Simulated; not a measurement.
Problem. The table gives one normalised radial function P(r) = r R(r) of Db12+ in [Rn] 5f7 (r in bohr). All-electron calculation, non-relativistic Kohn-Sham, exchange-only PBE, spin-polarised, spherical densities, point nucleus; open shells are filled with parallel spins first (spin-orbit coupling, left out, can overturn this in heavy ions); relativity is left out, which matters for an element this heavy. Program: a radial shooting solver on a logarithmic mesh with Libxc functionals.

r	P
0.00229	0.0002
0.002645	0.0004
0.003055	0.0006
0.003528	0.0009
0.004042	0.0013
0.004668	0.0019
0.00539	0.0029
0.006225	0.0043
0.00719	0.0064
0.008303	0.0094
0.009513	0.0136
0.01099	0.0199
0.01269	0.0289
0.01465	0.0416
0.01692	0.0592
0.01939	0.0817
0.02239	0.1133
0.02586	0.1547
0.02986	0.2072
0.03449	0.2714
0.03983	0.3461
0.04563	0.4232
0.0527	0.5046
0.06086	0.5743
0.07029	0.6160
0.08118	0.6100
0.09375	0.5364
0.1074	0.3923
0.124	0.1598
0.1433	-0.1356
0.1654	-0.4493
0.1911	-0.7148
0.2189	-0.8529
0.2528	-0.8186
0.292	-0.5717
0.3372	-0.1385
0.3894	0.3981
0.4497	0.9182
0.5152	1.2862
0.595	1.4664
0.6872	1.4165
0.7936	1.1885
0.9166	0.8736
1.059	0.5624
1.213	0.3265
1.401	0.1583
1.617	0.0648
1.868	0.0220
2.157	0.0060
2.491	0.0013
2.854	0.0002
3.297	0.0000
3.807	0.0000

Which n and l does it have? It may be an empty orbital.

Solution. n = 5, l = 2: the number of nodes gives n - l - 1 = 2, the rise at small r (about r^(l+1)) gives l, and the extent must fit the shell. The curve is that of 5d up; the table hardly tells the two spins apart. 5d up: eigenvalue -416.93 eV, 2 radial nodes at r = 0.134, 0.350 bohr, <r> = 0.657 bohr, 90 % of the charge inside 0.940 bohr.

The run behind this took 0.44 s (wall time) on one thread (processor not recorded).
